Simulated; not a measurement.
Reaction (formal hydrolysis of a Mo–C bond): `[CH3][Mo]([CH3])(=[NH])=[NH]` + H₂O → `[CH3][Mo](=[NH])(=[NH])[OH]` + CH₄

Program: an electronic-structure code. Geometries: PBE0-D4/def2-TZVP. ΔE: electronic, gas phase. CBS: MP2 limit from def2 TZ/QZ plus the TZ coupled-cluster correction, frozen cores. This one scheme is used for every species. Functionals use def2-TZVPP. HSE06 is defined as in plane-wave codes. def2 core potentials past Kr. For Mo outer-core shells are correlated without core-valence functions, which leaves a few kJ/mol of doubt a bond. One conformer a species, not always the lowest.

```tsv
level	ΔE (kcal/mol)	difference from CCSD(T)/CBS
BLYP-D4	-30.8	-3.6
B97M-V	-31.4	-4.2
BHLYP-D4	-29.8	-2.6
B2PLYP	-30.1	-2.9
revPBE	-29.7	-2.5
r2SCAN	-30.8	-3.6
r2SCANh	-30.2	-3.0
r2SCAN0	-29.4	-2.2
HSE06	-28.7	-1.5
MP2/CBS(def2)	-26.3	0.9
CCSD(T)/CBS	-27.2	0
```

Largest T1 diagnostic among the species: 0.022, so the coupled-cluster value is less sure than usual.

Leaving LDA and LC-ωPBE aside and taking each functional with its dispersion term where it has one, the values, not all of them listed here, spread over 3.5 kcal/mol, from B97M-V to PBE-QIDH. At CCSD(T), def2-SVP lies −4.8 kcal/mol from the extrapolated value and def2-TZVPP −0.6 kcal/mol. From BLYP to BHLYP (50 % exact exchange), in def2-TZVPP and without D4, ΔE moves by +1.2 kcal/mol.

CCSD(T)/CBS has its own doubt, a few kJ/mol and more with outer-core shells, so smaller differences from it don't rank the levels.

Wall-clock times of runs on species here (3 to 13 atoms): BLYP-D4/def2-TZVPP single point (4 runs), 0.2 to 2.1 s each; CCSD(T)/def2-TZVPP single point (4 runs), 0.3 s to 5.3 min each. They ran on 2 to 4 threads of Arm Neoverse V2 or Intel Xeon 6975P-C (where recorded). Some hosts were shared, and the program was a development build.
